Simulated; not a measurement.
`FBOC(F)(F)F` + `[OH][GeH3]` → `FB[O][GeH3]` + `OC(F)(F)F` at 400 K and 1 bar (ligand exchange at a B–O bond).

Calculated with an electronic-structure code (gas phase, PBE0-D4/def2-TZVP geometries, no zero-point term in ΔE). CCSD(T)/CBS is the MP2 limit (def2-TZVPP, def2-QZVPP) plus CCSD(T) − MP2 in def2-TZVPP, frozen cores. For Ge outer-core shells are correlated without core-valence functions, which leaves a few kJ/mol of doubt a bond. Scalar relativity is left out up to krypton. One conformer a species, not always the lowest.

```tsv
species	CCSD(T)/CBS energy (Eh)	H − E (kJ/mol)	S (J/(mol·K))
`FBOC(F)(F)F`	-537.90160	123.6	371.5
`[OH][GeH3]`	-2153.69723	116.2	291.7
`FB[O][GeH3]`	-2278.39547	142.6	357.1
`OC(F)(F)F`	-413.21409	98.5	312.1
```

H − E and S are ideal-gas, rigid-rotor, harmonic terms from PBE0-D4/def2-TZVP, for one conformer and one mirror image of each species. 1 Eh = 2625.50 kJ/mol, R = 8.31446 J/(mol·K).

**Question.** By hand: ΔE, ΔH, ΔS and ΔG.

**Answer.** ΔE = (-2278.39547) + (-413.21409) − (-537.90160) − (-2153.69723) = -0.01073 Eh = -28.2 kJ/mol. Δ(H − E) = 142.6 + 98.5 − 123.6 − 116.2 = 1.3, so ΔH = -26.9 kJ/mol. ΔS = 357.1 + 312.1 − 371.5 − 291.7 = 6.0 J/(mol·K). ΔG = -26.9 − 400 × (6.0)/1000 = -29.3 kJ/mol.

**Question.** By hand: the equilibrium constant, and the temperature at which ΔG would vanish if ΔH and ΔS stayed fixed.

**Answer.** log₁₀ K = −ΔG/(RT ln 10) = 3.8. ΔH and −TΔS have one sign here, so there is no such temperature.

The number of gas molecules stays the same, so ΔS is small and ΔH decides. A doubt of 5 kJ/mol in ΔE shifts log₁₀ K by 0.7 here. Other conformers and mirror images would add mixing entropy, several J/(mol·K) or more a flexible species. These are equilibria of isolated gas molecules and say nothing of rates. Largest T1 diagnostic: 0.013 (customary marks: 0.02 for closed shells, 0.045 for open ones).

ΔS is within the doubt of such terms, so its sign, and with it that verdict, could turn.

Wall times of runs on species here (6 to 8 atoms): PBE0-D4/def2-TZVPP single point (4 runs), 0.4 to 3.3 s each on 2 to 4 threads; MP2/def2-QZVPP single point (3 runs), 11 to 19 s each on 2 to 4 threads; PBE0-D4/def2-TZVP relaxation (4 runs), 2.2 to 36 s each on 2 to 4 threads; CCSD(T)/def2-QZVPP single point, 29 s on 4 threads; CCSD(T)/def2-TZVPP single point (4 runs), 2.5 s to 2 min each on 2 to 4 threads; PBE0-D4/def2-TZVP vibrational analysis (4 runs), 11 to 98 s each on 2 to 4 threads. They ran on various Arm Neoverse and Intel Xeon processors (where recorded). Some hosts were shared, so the times are rough. The program was a development build.
